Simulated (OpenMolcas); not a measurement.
## Pa4+: ligand-field states by method

Pa4+ with 7 ligands (fluoride) in pentagonal bipyramidal coordination (D5h) at 2.28 Å, the axial distance 2.212 Å. A charge of +0.429 e stands 3.2 Å behind each ligand. Ligand basis ANO-RCC-VDZP.
```
Pa    0.0000    0.0000    0.0000
F     2.2800    0.0000    0.0000
F     0.7046    2.1684    0.0000
F    -1.8446    1.3401    0.0000
F    -1.8446   -1.3401    0.0000
F     0.7046   -2.1684    0.0000
F     0.0000    0.0000    2.2116
F     0.0000    0.0000   -2.2116
```

```json
{"Program": "OpenMolcas 26.06", "Basis": "ANO-RCC-VDZP [8s7p5d3f1g]", "Scalar Hamiltonian": "DKH2, point nucleus", "Active space": "1 electron in 7 orbitals (5f)", "State averaging": "2S+1 = 2 odd, 7 roots", "Spin-orbit coupling": "RASSI with atomic mean-field integrals over the reference wave functions"}
```

I. CASSCF
II. SS-CASPT2, IPEA 0.25 Eh, imaginary shift 0.1 Eh (closed shells correlated: 6s 6p and the ligand valence shells)

Spin-free states in cm-1, each column counted from its own energy of the first state listed:

| State | Degeneracy | I | II |
| --- | --- | --- | --- |
| 2S+1 = 2 | 2 | 0 | 0 |
| 2S+1 = 2 | 2 | 2524 | 2540 |
| 2S+1 = 2 | 2 | 3578 | 3650 |
| 2S+1 = 2 | 1 | 5162 | 5450 |

From I to II, I's first state of the same spin (2S+1 = 2) moves from 2524 to 2540 cm-1, by about +21 cm-1.

With spin-orbit coupling the lowest J multiplet is 2850 (I), 2929 (II) cm-1 wide, a factor of 1.03 from I to II.

χT at 300 K: I 0.25, II 0.24 cm3 K/mol.

Over all roots computed the reference weight is 0.68 in II; a low but even weight reflects the number of correlated electrons. Splittings of an f shell from a small cluster at a set distance can be off by tens of per cent, mostly too small (holds for II). No measured value stands beside these numbers; the geometry was imposed, not optimised, and the real ion may take another.

A state without a sure symmetry label is named by its multiplicity alone.

Of two timed runs behind this (inputs of 8 atoms), the shorter took 2.1 min of wall time and the longer 5 min, on one thread of Arm Neoverse N1. Launch command: `OMP_NUM_THREADS=1 MOLCAS_MEM=2457 MOLCAS_PROJECT=a pymolcas a.inp > a.log`. The hosts were shared with other jobs.
